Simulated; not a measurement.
U V, configuration [Rn] 5f2 (the NIST ground configuration).

Calculated with a radial shooting solver on a logarithmic mesh with Libxc functionals: scalar-relativistic Kohn-Sham, PBE, spin-polarised, spherical densities, finite nucleus; open shells are filled with parallel spins first (spin-orbit coupling, left out, can overturn this in heavy ions); Fermi nuclear charge, rms radius 5.8571 fm.

Energy parts (hartree):
| part | energy |
|---|---|
| total | -27958.8609 |
| kinetic | 32834.4813 |
| electron-nucleus | -70606.6782 |
| Hartree | 10283.7578 |
| exchange-correlation | -470.4217 |

Orbitals (lengths in bohr, moments of r in powers of bohr):
| orbital | occ. | eigenvalue (hartree) | <r> |
|---|---|---|---|
| 1s up | 1 | -4261.386 | 0.01366 |
| 1s down | 1 | -4261.386 | 0.01366 |
| 2s up | 1 | -798.0467 | 0.05733 |
| 2s down | 1 | -798.0466 | 0.05733 |
| 2p up | 3 | -663.7806 | 0.05340 |
| 2p down | 3 | -663.7805 | 0.05340 |
| 3s up | 1 | -202.5895 | 0.1479 |
| 3s down | 1 | -202.5822 | 0.1479 |
| 3p up | 3 | -165.2905 | 0.1521 |
| 3p down | 3 | -165.2830 | 0.1521 |
| 3d up | 5 | -132.8006 | 0.1383 |
| 3d down | 5 | -132.7948 | 0.1383 |
| 4s up | 1 | -52.69053 | 0.3203 |
| 4s down | 1 | -52.68579 | 0.3203 |
| 4p up | 3 | -40.49673 | 0.3449 |
| 4p down | 3 | -40.49281 | 0.3449 |
| 4d up | 5 | -28.18370 | 0.3580 |
| 4d down | 5 | -28.17944 | 0.3580 |
| 4f up | 7 | -15.13506 | 0.3545 |
| 4f down | 7 | -15.12815 | 0.3545 |
| 5s up | 1 | -12.81716 | 0.6673 |
| 5s down | 1 | -12.79275 | 0.6666 |
| 5p up | 3 | -9.04829 | 0.7508 |
| 5p down | 3 | -9.01522 | 0.7497 |
| 5d up | 5 | -5.06353 | 0.8802 |
| 5d down | 5 | -5.02113 | 0.8788 |
| 5f up | 2 | -1.48305 | 1.321 |
| 5f down | 0 | -1.43760 | 1.331 |
| 6s up | 1 | -3.11192 | 1.441 |
| 6s down | 1 | -3.06688 | 1.446 |
| 6p up | 3 | -2.15349 | 1.724 |
| 6p down | 3 | -2.11825 | 1.733 |
| 6d up | 0 | -1.21067 | 2.332 |
| 6d down | 0 | -1.19032 | 2.354 |
| 7s up | 0 | -1.12247 | 3.035 |
| 7s down | 0 | -1.10961 | 3.051 |
| 7p up | 0 | -0.86041 | 3.616 |

The highest occupied level is 5f up at -40.356 eV. The electron density at the nucleus is 6.766e+06 e/bohr^3 (large components only). Summed over all electrons, <r^2> = 47.38 bohr^2, which gives a Langevin (diamagnetic) susceptibility term of -37.5 x 10^-6 cm^3/mol. The density falls to 0.001 e/bohr^3 at r = 3.43 bohr. For comparison, the ionisation energy in NIST's Atomic Spectra Database is 46 eV (theoretical). In exact Kohn-Sham theory the highest level is minus the ionisation energy, but local and semilocal functionals leave it too shallow, through self-interaction and a potential that decays too fast; potentials with the right tail come closer. Spin moment in Bohr magnetons: 2.

Cost: the calculation behind this took 0.37 s of wall time on one thread (processor not recorded).
